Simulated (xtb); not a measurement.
Cl2MoO2, charge +1, doublet, geometry from GFN2-xTB (such geometries of metal compounds can be far from the true shape) (the multiplicity is a formal guess).

xtb was given this input:
```
$ xtb mol.xyz --gfn 1 --chrg 1 --uhf 1 --alpb hexane --json

# file mol.xyz
5

Mo     0.28291459    -0.05232677     0.09346190
O      1.48040807    -0.59010544    -0.90696182
O      0.77601742     0.17276583     1.65238045
Cl    -0.45390895     1.80444866    -0.66278406
Cl    -1.30690381    -1.47877563     0.08109295
```

**Question.** Predict the total energy from GFN1-xTB with ALPB(hexane) in xtb.

**Answer.** -19.5847 Eh

**Question.** Give the partial charges in atom order at the level GFN1-xTB with ALPB(hexane).

**Answer.** Mo1 1.83, O2 -0.58, O3 -0.58, Cl4 0.17, Cl5 0.17
